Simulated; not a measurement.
`F[Si]1([GeH3])CO1` + `[SiH3][SeH]` → `[SiH3][Se][GeH3]` + `F[SiH]1CO1`  (cleavage of the Ge–Si bond)

Isolated molecules relaxed with PBE0-D4/def2-TZVP; ΔE leaves out vibrations. CBS: MP2 limit from def2 TZ/QZ plus the TZ coupled-cluster correction, frozen cores. DFT in def2-TZVPP. B3LYP here is the variant with VWN-RPA as its local correlation; programs differ in this. For Ge, Se outer-core shells are correlated without core-valence functions, which leaves a few kJ/mol of doubt a bond. Scalar relativity is left out up to krypton.

| level | ΔE (kcal/mol) | difference from CCSD(T)/CBS |
| --- | --- | --- |
| PBE-D4 | -8.2 | 2.8 |
| PBE0-D4 | -9.6 | 1.4 |
| B3LYP-D4 | -10.2 | 0.8 |
| ωB97X-V | -10.3 | 0.7 |
| B2PLYP | -10.8 | 0.2 |
| PBE0 | -9.3 | 1.7 |
| B3LYP | -9.6 | 1.4 |
| HF/def2-TZVPP | -13.7 | -2.7 |
| CCSD/def2-TZVPP | -10.9 | 0.1 |
| CCSD(T)/def2-TZVPP | -10.8 | 0.2 |
| CCSD(T)/CBS | -11.0 | 0 |

Largest T1 diagnostic among the species: 0.013.

From PBE to PBE0 (25 % exact exchange), in def2-TZVPP and without D4, ΔE moves by −1.4 kcal/mol. In def2-TZVPP, CCSD(T) changes the Hartree–Fock value by +3.0 kcal/mol (the triples alone add +0.2 kcal/mol) and MP2 changes it by +0.9 kcal/mol.

CCSD(T)/CBS has its own doubt, a few kJ/mol and more with outer-core shells, so smaller differences from it don't rank the levels.

Wall times of runs on species here (6 to 10 atoms): PBE-D4/def2-TZVPP single point (4 runs), 1.1 to 2.7 s each; B3LYP-D4/def2-TZVPP single point (4 runs), 1.8 to 5.5 s each; PBE0-D4/def2-TZVP relaxation (4 runs), 6.5 to 64 s each; PBE0-D4/def2-TZVP vibrational analysis (3 runs), 33 to 96 s each. They ran on 2 to 4 threads of various Arm Neoverse and Intel Xeon processors (where recorded). Some hosts were shared, and the program was a development build.
